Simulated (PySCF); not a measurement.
**Spin states of TlAt⁺**

Unrestricted PBE0; PySCF, scalar-relativistic core potentials, basis sets Tl def2-SVP with ECP60, At def2-SVP with ECP60. Outer shells of the fragments: Tl+ 5d10 6s2; At 5d10 6s2 6p5.

Followed along the bond (rough minima from three points):

```
2Ms+1   unpaired  ⟨S²⟩ at the start  R at minimum (Å)  Te (eV)
    2        π ↑               0.75              3.46     0.00
    2        σ ↑               0.75              3.17     0.39
    4  σ ↑, π ↑↑               3.76              3.17     4.66
```

Solutions found at the starting distance of 2.955 Å, counted from the lowest of them; the search is not exhaustive and high or unbound solutions are not listed, so other states can lie among these:

```
2Ms+1   unpaired   term  E (eV)  ⟨S²⟩  ⟨Lz²⟩  μ (D)
    2        π ↑     ²Π    0.00  0.75   1.00  -2.00
    2        σ ↑    ²Σ⁺    0.09  0.75   0.00  -4.05
    4  σ ↑, π ↑↑  mixed    4.39  3.76   2.01   2.26
    4  σ ↑, π ↑↑  mixed    4.50  3.76   2.01   2.28
    2  σ ↑, π ↑↓  mixed    4.78  1.76   2.01   2.84
    2  σ ↓, π ↑↑  mixed    4.92  1.76   2.01   2.52
```

A term symbol is given only where ⟨S²⟩ and ⟨Lz²⟩ are close to those of a pure state; real π, δ and φ orbitals otherwise mix terms. A positive dipole points towards At; it is taken about the centre of mass and depends on that origin.

Problem. Compare the gap between the two lowest followed solutions at the starting distance with the gap between their minima.

Solution. At PBE0 the second solution (doublet, unpaired electrons σ ↑) lies +0.09 eV from the first (doublet, unpaired electrons π ↑) at 2.955 Å and +0.39 eV at the minima; the two curves relax by different amounts, since their minima lie near 3.17 and 3.46 Å.

These are scalar-relativistic numbers at best; spin–orbit coupling would shift them, the dissociation energy most. Counting both spins, an empty level lies below a filled one in some of these solutions, because spin and occupation are held.

Timing: the PySCF run behind this (2 atoms in its input) took 9.7 s of wall time on one thread (processor not recorded).
